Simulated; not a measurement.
Reactions of CH8N2Si (`NC[SiH2]N`).

Program: an electronic-structure code. Geometries: PBE0-D4/def2-TZVP. ΔE: electronic, gas phase. CBS: MP2 limit from def2 TZ/QZ plus the TZ coupled-cluster correction, frozen cores. This one scheme is used for every species. DFT in def2-TZVPP. No spin–orbit coupling; open shells (•) take unrestricted orbitals. For Ge outer-core shells are correlated without core-valence functions, which leaves a few kJ/mol of doubt a bond. Scalar relativity is left out up to krypton. Each species was taken in one conformer, which may not be the lowest.

```tsv
reaction	MP2/CBS(def2) (kcal/mol)	ωB97X-V (kcal/mol)	PBE0-D4 (kcal/mol)	CCSD(T)/CBS(def2) (kcal/mol)
`NC[SiH2]N` + `CBOC1O[SiH2]1` → `N[SiH2]C1O[SiH2]1` + `CBOCN`	-4.4	-3.1	-2.8	-4.1
`NC[SiH2]N` + `[NH2][AlH2]` → `NC[SiH2][NH][AlH2]` + NH₃	-1.8	-1.0	-1.4	-1.9
`NC[SiH2]N` + `[NH2][GeH2][NH2]` → `N[SiH2][NH][GeH2][NH2]` + CH₃NH₂	-20.9	-19.5	-18.9	-20.4
`NC[SiH2]N` → `C[SiH](N)N`	-39.9	-36.6	-36.7	-38.3
`NC[SiH2]N` + CH₃OH → `CO[SiH2]CN` + NH₃	-11.0	-10.8	-10.0	-10.9
`NC[SiH2]N` → `[CH2]N`• + `N[SiH2]`•	84.5	79.7	75.6	81.1
`NC[SiH2]N` + H₂S → `N[SiH2]S` + CH₃NH₂	-18.1	-16.8	-17.6	-17.2
`NC[SiH2]N` + `O[BH][GeH3]` → `NC[SiH2][GeH3]` + `NBO`	-22.7	-22.8	-25.1	-22.7
`NC[SiH2]N` + H₂ → `C[SiH2]N` + NH₃	-27.2	-26.2	-26.6	-27.2
`NC[SiH2]N` + H₂ → `NC[SiH3]` + NH₃	9.0	7.0	6.4	7.3
```

Largest T1 diagnostic: 0.016, for `[CH2]N`•.

Wall times of runs on species here (2 to 14 atoms): PBE0-D4/def2-TZVPP single point (23 runs), 0.05 to 5.5 s each on 2 to 4 threads, plus one NVIDIA H100 GPU for one of the runs; PBE0-D4/def2-TZVP vibrational analysis (16 runs), 0.15 s to 10 min each on 2 to 4 threads. They ran on various AMD EPYC, Arm Neoverse and Intel Xeon processors (where recorded). Some hosts and some GPUs were shared with other jobs. The program was a development build.
